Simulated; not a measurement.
# Nudged elastic band run: AlF3H2S

Input:

```yaml
crystal:
  periodic: [false, false, false]
  atoms:
    - { symbol: Al, position_ang: [0.059264, -0.046593, 0.045481] }
    - { symbol: F, position_ang: [-0.138522, 0.499282, 1.607006] }
    - { symbol: F, position_ang: [1.479579, 0.319614, -0.730107] }
    - { symbol: F, position_ang: [-1.319232, -0.236946, -0.868732] }
    - { symbol: S, position_ang: [0.326866, -2.469913, 0.655516] }
    - { symbol: H, position_ang: [-0.973529, -2.729789, 0.374638] }
    - { symbol: H, position_ang: [0.074975, -2.199656, 1.959897] }
basis:
  gaussian: { orbitals: def2-SVP }
hamiltonian:
  xc: b3lyp
  dispersion: d4
neb:
  order_check: false
  images: 5
  f_tol: 0.05
  max_iterations: 60
  final_atoms:
    - { symbol: Al, position_ang: [0.09400789, -0.44615372, -0.13516369] }
    - { symbol: F, position_ang: [-0.08886082, -0.13696981, 1.77344432] }
    - { symbol: F, position_ang: [1.47208826, 0.36740559, -0.56167131] }
    - { symbol: F, position_ang: [-1.37958724, -0.04241886, -0.7788568] }
    - { symbol: S, position_ang: [0.34640155, -2.59683159, 0.51478867] }
    - { symbol: H, position_ang: [-0.96841908, -2.87996087, 0.34591688] }
    - { symbol: H, position_ang: [0.03377043, -1.12907173, 1.88524091] }
  initial_path:
    images:
      - { positions_ang: [[0.059264, -0.046593, 0.045481], [-0.138522, 0.499282, 1.607006], [1.479579, 0.319614, -0.730107], [-1.319232, -0.236946, -0.868732], [0.326866, -2.469913, 0.655516], [-0.973529, -2.729789, 0.374638], [0.074975, -2.199656, 1.959897]] }
      - { positions_ang: [[0.04147645, -0.03111982, 0.03052089], [-0.09536545, 0.33275836, 1.75151929], [1.47823615, 0.21168265, -0.76462103], [-1.36327456, -0.15665441, -0.86418938], [0.2513302, -2.45577742, 0.70646956], [-0.86675336, -2.89844475, 0.23265359], [0.06375157, -1.86644561, 1.95134608]] }
      - { positions_ang: [[0.02368889, -0.01564664, 0.01556079], [-0.0522089, 0.16623472, 1.89603258], [1.4768933, 0.1037513, -0.79913506], [-1.40731712, -0.07636281, -0.85964677], [0.17579441, -2.44164184, 0.75742311], [-0.75997772, -3.06710051, 0.09066919], [0.05252813, -1.53323522, 1.94279516]] }
      - { positions_ang: [[0.00590134, -0.00017346, 0.00060068], [-0.00905235, -0.00028891, 2.04054587], [1.47555046, -0.00418006, -0.83364908], [-1.45135968, 0.00392878, -0.85510415], [0.10025861, -2.42750626, 0.80837667], [-0.65320207, -3.23575626, -0.05131522], [0.0413047, -1.20002483, 1.93424424]] }
      - { positions_ang: [[0.03527019, -0.14883355, -0.04465411], [-0.03565517, -0.04584921, 1.95151202], [1.47439639, 0.11968183, -0.74298983], [-1.42743553, -0.01152043, -0.82968837], [0.18230626, -2.48394804, 0.710514], [-0.75827441, -3.1171578, 0.08109548], [0.03879327, -1.17637379, 1.9179098]] }
      - { positions_ang: [[0.06463904, -0.29749364, -0.0899089], [-0.06225799, -0.09140951, 1.86247817], [1.47324233, 0.24354371, -0.65233057], [-1.40351138, -0.02696965, -0.80427258], [0.2643539, -2.54038981, 0.61265134], [-0.86334674, -2.99855934, 0.21350618], [0.03628185, -1.15272276, 1.90157536]] }
      - { positions_ang: [[0.09400789, -0.44615372, -0.13516369], [-0.08886082, -0.13696981, 1.77344432], [1.47208826, 0.36740559, -0.56167131], [-1.37958724, -0.04241886, -0.7788568], [0.34640155, -2.59683159, 0.51478867], [-0.96841908, -2.87996087, 0.34591688], [0.03377043, -1.12907173, 1.88524091]] }
```

Launched with:

```bash
$ dft run input.yaml --threads 2 --pin off --max-ram 3072MiB --backend cpu --events-out ev --progress --plain --runs-dir out
```

Output, in part (warnings, iteration lines, the closing report on the highest movable image, with atoms numbered from 0):

```
NEB end point (image 0): max|allowed force component| = 2.317e-2 eV/Å (the criterion of neb.relax_end_points is 1.000e-2)
NEB end point (image 6): max|allowed force component| = 2.628e-3 eV/Å (the criterion of neb.relax_end_points is 1.000e-2)
NEB iter   1: max|band force component| = 2.908e0 eV/Å  barrier→ = 2.5521 eV  barrier← = 1.8540 eV  Δτ_max = 0.1991 Å  (177 SCF iters)
NEB iter   2: max|band force component| = 1.894e0 eV/Å  barrier→ = 1.8467 eV  barrier← = 1.1486 eV  Δτ_max = 0.2000 Å  (145 SCF iters)
NEB iter   3: max|band force component| = 1.782e0 eV/Å  barrier→ = 0.8974 eV  barrier← = 0.1993 eV  Δτ_max = 0.1772 Å  (145 SCF iters)
NEB iter   4: max|band force component| = 1.181e0 eV/Å  barrier→ = 0.8014 eV  barrier← = 0.1032 eV  Δτ_max = 0.2000 Å  (138 SCF iters)
NEB iter   5: max|band force component| = 1.198e0 eV/Å  barrier→ = 0.7308 eV  barrier← = 0.0327 eV  Δτ_max = 0.0508 Å  (144 SCF iters)
NEB iter   6: max|band force component| = 6.589e-1 eV/Å  barrier→ = 0.7225 eV  barrier← = 0.0243 eV  Δτ_max = 0.1001 Å  (139 SCF iters)
NEB iter   7: max|band force component| = 2.407e-1 eV/Å  barrier→ = 0.7094 eV  barrier← = 0.0112 eV  CI = image 5  Δτ_max = 0.0682 Å  (140 SCF iters)
NEB iter   8: max|band force component| = 2.433e-1 eV/Å  barrier→ = 0.7063 eV  barrier← = 0.0082 eV  CI = image 5  Δτ_max = 0.0151 Å  (140 SCF iters)
NEB iter   9: max|band force component| = 1.423e-1 eV/Å  barrier→ = 0.7058 eV  barrier← = 0.0077 eV  CI = image 5  Δτ_max = 0.0089 Å  (143 SCF iters)
NEB iter  10: max|band force component| = 5.080e-2 eV/Å  barrier→ = 0.7058 eV  barrier← = 0.0076 eV  CI = image 5  Δτ_max = 0.0044 Å  (121 SCF iters)
NEB iter  11: max|band force component| = 2.201e-2 eV/Å  barrier→ = 0.7058 eV  barrier← = 0.0076 eV  CI = image 5  Δτ_max = 0.0000 Å  (236 SCF iters)
Total energy: -25610.65625859 eV, -941.1742579768 hartree
Atom 0 at     0.089340    -0.387443    -0.103747 Å, force    -0.001421     0.006093    -0.005218 eV/Å
Atom 1 at    -0.103761    -0.153521     1.748744 Å, force     0.000028    -0.000004     0.000752 eV/Å
Atom 2 at     1.478279     0.380731    -0.573495 Å, force     0.001045    -0.000727     0.003978 eV/Å
Atom 3 at    -1.370182    -0.053202    -0.813795 Å, force    -0.000905    -0.003632     0.000451 eV/Å
Atom 4 at     0.344413    -2.565986     0.591793 Å, force    -0.004803     0.000445     0.004416 eV/Å
Atom 5 at    -0.969775    -2.852075     0.421254 Å, force     0.000004    -0.001322    -0.002139 eV/Å
Atom 6 at     0.041087    -1.232505     1.772945 Å, force     0.006052    -0.000853    -0.002240 eV/Å
Dipole moment:    -0.167904    -0.400840     0.342787 e Å
```

The forces met the threshold. The top lies less than 8 meV above the higher end, about what the thresholds resolve: that end is a shoulder or a very shallow well. A vibrational analysis at the climbing image gives one clearly imaginary mode, 335i cm⁻¹: a first-order saddle point. The orbitals stay closed-shell, which can raise the energy where a bond breaks towards radicals; this wasn't checked here.

Final band (atoms are numbered from 1 in the order of the input):

| image | path coordinate (Å) | energy (kcal/mol) | S5–H7 (Å) | F2–H7 (Å) |
| --- | --- | --- | --- | --- |
| 0 | 0.00 | 0.0 | 1.36 | 2.73 |
| 1 | 0.28 | 0.3 | 1.36 | 2.40 |
| 2 | 0.55 | 1.7 | 1.36 | 2.05 |
| 3 | 0.83 | 5.1 | 1.39 | 1.71 |
| 4 | 1.11 | 12.4 | 1.54 | 1.37 |
| 5 | 1.38 | 16.3 | 1.81 | 1.09 |
| 6 | 1.59 | 16.1 | 2.03 | 1.01 |

The run took 90 s on 2 threads of Arm Neoverse V2 (shared host), peak memory 0.18 GiB.
